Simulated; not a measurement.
Results of a calculation; reference values are marked as such.
Species: neutral lawrencium. Configuration: [Rn] 5f14 7s1 7p1 6d1 (not the ground configuration). Code: a radial shooting solver on a logarithmic mesh with Libxc functionals. Model: scalar-relativistic Kohn-Sham, PBE, spin-unpolarised, spherical densities, point nucleus.

Radial electron density D(r) = 4 pi r^2 rho(r):

| r (bohr) | D(r) (e/bohr) |
|---|---|
| 0.001328 | 57.09 |
| 0.001571 | 67.60 |
| 0.001858 | 79.29 |
| 0.002198 | 91.95 |
| 0.002579 | 104.6 |
| 0.003051 | 118.0 |
| 0.003609 | 130.7 |
| 0.00427 | 141.7 |
| 0.005051 | 150.1 |
| 0.005975 | 154.9 |
| 0.007011 | 155.4 |
| 0.008294 | 151.8 |
| 0.009811 | 145.2 |
| 0.01161 | 137.9 |
| 0.01373 | 133.5 |
| 0.01624 | 135.8 |
| 0.01921 | 147.1 |
| 0.02255 | 165.6 |
| 0.02667 | 188.3 |
| 0.03155 | 205.6 |
| 0.03732 | 209.3 |
| 0.04415 | 197.2 |
| 0.05222 | 177.6 |
| 0.06129 | 166.3 |
| 0.0725 | 173.0 |
| 0.08576 | 193.7 |
| 0.1014 | 206.4 |
| 0.12 | 192.2 |
| 0.142 | 158.7 |
| 0.1666 | 136.3 |
| 0.1971 | 140.5 |
| 0.2331 | 155.1 |
| 0.2758 | 146.8 |
| 0.3262 | 110.4 |
| 0.3859 | 73.32 |
| 0.4528 | 58.10 |
| 0.5357 | 57.60 |
| 0.6337 | 55.47 |
| 0.7496 | 45.76 |
| 0.8867 | 33.95 |
| 1.049 | 24.58 |
| 1.241 | 17.58 |
| 1.456 | 12.04 |
| 1.723 | 7.269 |
| 2.038 | 3.951 |
| 2.41 | 2.088 |
| 2.851 | 1.227 |
| 3.373 | 0.8528 |
| 3.958 | 0.6459 |
| 4.682 | 0.4634 |
| 5.539 | 0.3010 |
| 6.552 | 0.1725 |
| 7.751 | 0.08580 |
| 9.169 | 0.03610 |
| 10.76 | 0.01301 |
| 12.73 | 0.003426 |
| 15.06 | 0.0006561 |

D(r) has 5 maxima, at r = 0.00663, 0.0356, 0.101, 0.243, 0.558 bohr, and minima at 0.0143, 0.0633, 0.176, 0.487 bohr, inside which lie 1.81, 10.69, 30.31, 63.20 electrons.

The calculation behind this took 0.26 s of wall time on one thread (processor not recorded).
